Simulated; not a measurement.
All-electron atom: Fl in [Rn] 5f14 6d10 7s2 7p2 (a chosen configuration; the ground configuration is not known).

Calculated with a radial shooting solver on a logarithmic mesh with Libxc functionals: Dirac Kohn-Sham, PBE, spin-unpolarised, spherical densities, finite nucleus; open shells are shared between the two j in proportion to 2j + 1; Fermi nuclear charge, rms radius 6.1 fm (estimated from 0.836 A^(1/3) + 0.57 fm).

Energy parts (eV):
total: -1353658.95
kinetic: 1973301.98
electron-nucleus: -3786419.66
Hartree: 479310.69
exchange-correlation: -19851.96

Orbitals (lengths in bohr, moments of r in powers of bohr; <r^-3> diverges for s and p1/2):
orbital      occ.  eigenvalue (eV)  <r^-3>      <r^2>   <1/r>       <r^4>  small-component weight
1s1/2           2        -200919.9       -  0.0001322   194.8   5.567e-08                2.15e-01
2s1/2           2        -41184.15       -   0.001869   52.58   6.574e-06                5.35e-02
2p1/2           2        -40232.96       -   0.001187   53.62   3.359e-06                5.44e-02
2p3/2           4        -28219.69   79450   0.002335   29.37  0.00001081                4.04e-02
3s1/2           2        -11080.42       -    0.01242   18.30   0.0002384                1.88e-02
3p1/2           2        -10592.26       -    0.01077   18.45   0.0001901                1.90e-02
3p3/2           4        -7679.141   21790    0.01675   12.00   0.0004403                1.48e-02
3d3/2           4        -6892.593    3954    0.01222   11.90   0.0002636                1.47e-02
3d5/2           6        -6406.755    2586    0.01373   10.98   0.0003246                1.39e-02
4s1/2           2        -3193.107       -    0.05586   7.752    0.004468                7.37e-03
4p1/2           2        -2948.919       -    0.05390   7.708    0.004262                7.32e-03
4p3/2           4        -2114.246    6446    0.07780   5.523    0.008739                5.71e-03
4d3/2           4        -1730.171    1148    0.07358   5.355    0.008216                5.48e-03
4d5/2           6        -1598.124   722.6    0.08029   5.027    0.009728                5.15e-03
4f5/2           6        -1094.806   197.8    0.06831   4.816    0.007841                4.80e-03
4f7/2           8        -1055.732   178.4    0.07124   4.694    0.008479                4.66e-03
5s1/2           2        -843.1772       -     0.2148   3.580     0.06396                2.82e-03
5p1/2           2        -732.2252       -     0.2215   3.488     0.06903                2.72e-03
5p3/2           4        -490.3827    1861     0.3156   2.642      0.1398                2.06e-03
5d3/2           4        -327.6761   301.5     0.3532   2.442      0.1818                1.82e-03
5d5/2           6        -293.8736   185.6     0.3857   2.306      0.2169                1.69e-03
6s1/2           2        -160.4890       -     0.8748   1.605       1.067                8.64e-04
6p1/2           2        -119.3637       -     0.9882   1.497       1.390                7.68e-04
5f5/2           6        -100.9219   38.57     0.5151   1.949      0.4349                1.26e-03
5f7/2           8         -93.5523   34.18     0.5399   1.898      0.4794                1.21e-03
6p3/2           4         -66.8517   376.8      1.524   1.132       3.364                5.09e-04
6d3/2           4         -19.5111   40.25      2.538  0.8761       10.61                3.11e-04
7s1/2           2         -15.2370       -      5.344  0.5960       43.68                1.44e-04
6d5/2           6         -15.1971   22.92      2.956  0.8095       14.79                2.68e-04
7p1/2    0.666667          -6.6256       -      8.415  0.4767       119.9                8.96e-05
7p3/2     1.33333          -2.5222   22.26      18.82  0.3154       643.2                3.69e-05

The highest occupied level is 7p3/2 at -2.522 eV. Summed over all electrons, <r^2> = 94.92 bohr^2, which gives a Langevin (diamagnetic) susceptibility term of -75.2 x 10^-6 cm^3/mol.

Run time: the calculation behind this took 0.24 s of wall time on one thread (processor not recorded).
